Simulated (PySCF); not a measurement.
Match the calculated data to a structure.

All candidates are C7H4FNO.

| technique | computed result |
| --- | --- |
| Triplet | lowest triplet excitation (Tamm–Dancoff): 3.17 eV [TDA CAM-B3LYP/def2-SVPD] |
| 1H NMR | chemical shifts (computed TMS as zero) by class: 8.63 (1 H), 6.65 (1 H), 6.23 (1 H), 2.75 (1 H) ppm [GIAO PBE0/pcSseg-1] |
| Polarisability | 89.1 au [CAM-B3LYP/def2-SVPD] |
| Rotational structure | rotational constants A, B, C: 2.385, 1.098, 0.752 GHz [GFN2-xTB] |
| 13C NMR | chemical shifts (computed TMS as zero) by class: 180.6 (1 C), 167.4 (1 C), 133.8 (1 C), 122.6 (1 C), 116.0 (1 C), 87.9 (1 C), 85.8 (1 C) ppm [GIAO PBE0/pcSseg-1] |
| Dipole | 3.42 D [CAM-B3LYP/def2-SVPD] |
| UV, first state | lowest singlet excitation: 5.48 eV (226 nm, f = 0.320) [TDDFT CAM-B3LYP/def2-SVPD] |
| NMR, other nuclei | isotropic shieldings of nuclei other than C and H, by class: -116 (1 N), -11 (1 O), 317 (1 F) ppm [GIAO PBE0/pcSseg-1] |

Electronic properties: PySCF, gas phase, density fitting. Levels stand in brackets. Geometry: GFN2-xTB, one conformer, isolated molecule. Each NMR value is the plain mean over a class of atoms that symmetry, rotation or inversion makes alike.

Question: Which candidate is it?
A. `C#Cc1cc[n+]([O-])cc1F`
B. `C#CC(=C)c1conc1F`
C. `Fc1ccc2ncoc2c1`
D. `Fc1cncc2occc12`

Answer: B. It is `C#CC(=C)c1conc1F`. Numbering: `[CH:1]#[C:2][C:3](=[CH2:4])[c:5]1[cH:6][o:7][n:8][c:9]1[F:10]`. Its formula, C7H4FNO, gives 6 degrees of unsaturation: 1 ring and 5 π bonds in the structure found (Kekulé form). 7 carbons fall into 7 classes; from least to most shielded: aromatic C–F carbon [C9] (180.6 ppm), aromatic CH next to a ring oxygen [C6] (167.4 ppm), terminal =CH2 carbon [C4] (133.8 ppm), fully substituted alkene carbon [C3] (122.6 ppm), substituted aromatic carbon [C5] (116.0 ppm), terminal alkyne carbon [C1] (87.9 ppm), alkyne carbon [C2] (85.8 ppm). Hydrogen classes from least to most shielded: 1 H on an aromatic CH next to a ring oxygen, C6 (8.63 ppm), 1 H on a terminal =CH2 carbon, C4 (6.65 ppm), 1 H on a terminal =CH2 carbon, C4 (6.23 ppm), 1 H on a terminal alkyne carbon, C1 (2.75 ppm). The other shieldings belong to: -116 ppm, pyridine-type nitrogen [N8]; -11 ppm, ring oxygen [O7]; 317 ppm, aryl fluorine [F10]. S1 is mainly HOMO→LUMO (weight 0.89); the largest Löwdin shares of the orbital it empties are 0.26 on the terminal =CH2 carbon, 0.18 on the fully substituted alkene carbon, 0.11 on the terminal alkyne carbon and 0.10 on the substituted aromatic carbon, of the orbital it fills 0.29 on the terminal =CH2 carbon, 0.19 on the fully substituted alkene carbon, 0.11 on the aromatic CH next to a ring oxygen and 0.09 on the terminal alkyne carbon. The optimised geometry has point group Cs and is an asymmetric top.

The others, at the same levels:
- `Fc1ccc2ncoc2c1` fails: its computed 13C shifts are 169.8 (1 C), 157.4 (1 C), 157.0 (1 C), 143.5 (1 C), 127.2 (1 C), 118.4 (1 C), 104.2 (1 C) ppm, 1H shifts are 8.21 (1 H), 7.90 (1 H), 7.59 (1 H), 7.54 (1 H) ppm and lowest singlet excitation is 5.18 eV (240 nm, f = 0.089) (against 5.48 eV).
- `C#Cc1cc[n+]([O-])cc1F` fails: its computed 13C shifts are 174.0 (1 C), 140.8 (1 C), 137.3 (1 C), 134.8 (1 C), 108.4 (1 C), 97.7 (1 C), 79.9 (1 C) ppm, 1H shifts are 8.25 (1 H), 8.05 (1 H), 7.48 (1 H), 3.27 (1 H) ppm and rotational constant A is 2.989 GHz (against 2.385 GHz).
- `Fc1cncc2occc12` fails: its computed 13C shifts are 162.2 (1 C), 159.5 (1 C), 152.3 (1 C), 135.4 (1 C), 134.7 (1 C), 129.5 (1 C), 109.6 (1 C) ppm, 1H shifts are 9.04 (1 H), 8.78 (1 H), 7.79 (1 H), 7.27 (1 H) ppm and smallest rotational constant is 0.901 GHz (against 0.752 GHz).

Each candidate is one conformer, not necessarily the lowest. Dipoles, sizes and rotational constants follow the conformer. The torsions of the flexible species, by atom-mapped SMILES:
- `[CH:1]#[C:2][C:3](=[CH2:4])[c:5]1[cH:6][o:7][n:8][c:9]1[F:10]`: C2–C3–C5–C6 0°

Wall time of the runs with 14 atoms in the input: TDDFT PBE0/def2-SVPD, 40 s; PBE0/pcSseg-1 NMR shielding (4 runs), 27 to 49 s each; TDDFT CAM-B3LYP/def2-SVPD (2 runs), 1.8 min each. They ran on one thread of Arm Neoverse V2 or Intel Xeon Platinum 8259CL (where recorded). The times give a sense of scale, and aren't a controlled comparison. Some hosts were shared, so the times are rough.
